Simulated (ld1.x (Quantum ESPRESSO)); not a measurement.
# What one change does to a pseudopotential (radium (Ra), TM)

| Property | Result |
| --- | --- |
| Element | Ra (Z = 88) |
| Generator | ld1.x (Quantum ESPRESSO) 7.5 |
| Type | norm-conserving Troullier–Martins (Kleinman–Bylander form) |
| Functional | PBE |
| Relativity | scalar-relativistic |
| Frozen core | [Xe] 4f14 5d10 6s2 |
| Valence charge | 8 |
| Reference configuration | 6p6 6d0 7s1 7p1 |
| Partial waves | 7s (bound): rc 4.20 bohr; 6p (bound): rc 3.45 bohr; 6d (bound, empty): rc 3.50 bohr |
| Local potential | the d channel |
| Core correction | none |

Occupied shells without a wave of their own: 7p. They enter only through the test configuration that unscreens the potential.

Change: local potential the s channel.

Cutoffs: the cutoffs (Ry, on a coarse ladder) from which the occupation-weighted sum of valence levels, in a spherical-Bessel basis at the reference potential, stays within 10 and 1 mRy of its value at 400 Ry; they do not see the model core or the augmentation charge, which bear on the density cutoff. Errors are all-electron minus pseudo energies relative to the spin-unpolarised reference configuration.

Predict the effect on cutoff, ghosts and configuration errors.

The potential gets neither clearly harder nor softer (8 Ry and 15 Ry → 8 Ry and 15 Ry); the bound ghost in s disappears; the number of tests that count goes from 6 to 7; of the 6 tests that both files solve, the error grows in 6 and shrinks in 0 by more than 15 % and 0.3 meV (median size 45.4 → 191.1 meV). In the separable form a ghost depends on how the local part lies against the semilocal potential of the channel, so the choice of the local part can create or remove one.

| quantity | base | changed |
| --- | --- | --- |
| cutoff, loose | 8 Ry | 8 Ry |
| cutoff, tight | 15 Ry | 15 Ry |
| bound ghosts | s | none |
| largest miss of a reference level, eV | 0.04 | 0.19 |
| tests counted (converged, no solver errors) | 6 of 7 | 7 of 7 |
| error for 6p6 6d0 7s2 7p0, meV [ΔE -2.34 eV] | -39 | +157 |
| error for 6p6 6d0 7s0 7p0, meV [ΔE 13.25 eV] | -90 | +494 |
| error for 6p6 6d1 7s0 7p0, meV [ΔE 4.74 eV] | -67 | +245 |
| error for 6p6 6d1 7s1 7p0, meV [ΔE -0.36 eV] | -38 | +123 |
| error for 6p6 6d0 7s1.5 7p0, meV [ΔE -0.17 eV] | -52 | +225 |
| error for 6p6 6d0 7s0 7p1, meV [ΔE 6.16 eV] | +6.6 | +8.3 |
| s: phases at 4.56 bohr within 0.05 rad from the reference energy up to (Ry; the scan ends near 5) | 1.3 | 0.8 |
| p: phases at 4.56 bohr within 0.05 rad from the reference energy up to (Ry; the scan ends near 5) | -0.1 | -0.3 |
| d: phases at 4.56 bohr within 0.05 rad from the reference energy up to (Ry; the scan ends near 5) | 0.9 | 0.7 |

Base: Tests not counted: 6p6 6d0 7s1 7p0 (solver errors, printed error -2.4 eV). ld1.x printed “convergence not achieved” for 1 of the counted tests; its residual had stalled under 1e-8, short of the target of 1e-14. Changed file: ld1.x printed “convergence not achieved” for 4 of the counted tests; their residual had stalled under 1e-8, short of the target of 1e-14. The 7p level has no wave, so the channel is fitted at the deeper level alone: the likely source of the large errors. A true bound ghost makes a file unfit for plane-wave use even where its test errors are small: the radial tests pick states by their node count and pass the ghost by. Where a test does run into it, the solver fails or the error is huge.

Cost: of two timed runs behind this, the shorter took 4.2 s of wall time and the longer 4.9 s, on one thread (processor not recorded).
